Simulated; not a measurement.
System: C3H7Si (charge 0, doublet). It need not be the lowest isomer of its formula. 
Geometry from a B3LYP-D3(BJ)/def2-TZVP optimisation:
SMILES: C=[C]C[SiH3]
```xyz
11

C     -2.3345     0.3499    -0.0017
C     -1.1816    -0.0214     0.4870
C     -0.0118    -0.8308     0.1692
Si     1.5070     0.2437    -0.2041
H     -2.7052    -0.0460    -0.9509
H     -2.9825     1.0557     0.5070
H      0.2406    -1.5014     0.9966
H     -0.2072    -1.4668    -0.7092
H      1.2343     1.0974    -1.3819
H      1.8239     1.0980     0.9621
H      2.6656    -0.6358    -0.4935
```
Charge 0, spin multiplicity 2.

Atomisation energy built up term by term with the program (kcal/mol; UHF references for open shells; valence terms freeze the core; atomic spin-orbit terms are left out). CBS(X,Y): correlation extrapolated as X^-3; Hartree-Fock from the larger set.

The UHF reference is spin-contaminated (<S^2> 0.15 over the pure value in the largest basis). 

```csv
term,basis,kcal/mol
Hartree-Fock,aug-cc-pV(Q+d)Z,728.18
CCSD correlation,"CBS(aug-cc-pV(T+d)Z,aug-cc-pV(Q+d)Z)",212.33
(T),"CBS(aug-cc-pV(T+d)Z,aug-cc-pV(Q+d)Z)",12.70
core correlation,cc-pwCVTZ,3.17
scalar relativity (X2C),cc-pVTZ-DK against cc-pVTZ,-1.16
sum: De,,955.2
```

(T) makes 1.3 % of the CCSD(T) atomisation energy; under 5 % is typical of single-reference molecules.
